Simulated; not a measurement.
Results at the PBE0-D4/def2-TZVP geometry: HOMO energy (ωB97M-V/def2-TZVPP) -9.14 eV; LUMO energy (ωB97M-V/def2-TZVPP) 1.77 eV; HOMO–LUMO gap (ωB97M-V/def2-TZVPP) 10.91 eV.

Each molecule was computed in one conformer, which needn't be the lowest.

(1) Which molecule gave them?
A. `N[SiH2]CCl`
B. `COC(F)[SeH]`
C. `ClB[CH2][SnH3]`
D. `CN=C=C(F)S`

Answers

(1) B. The others give `ClB[CH2][SnH3]`: -10.40, 0.64, 11.04; `N[SiH2]CCl`: -9.77, 1.98, 11.75; `CN=C=C(F)S`: -8.78, 1.28, 10.06.

Wall time of a run on species here: PBE0-D4/def2-TZVP vibrational analysis, 98 s. It ran on 2 threads of Intel Xeon 6975P-C. Shared host; development build.
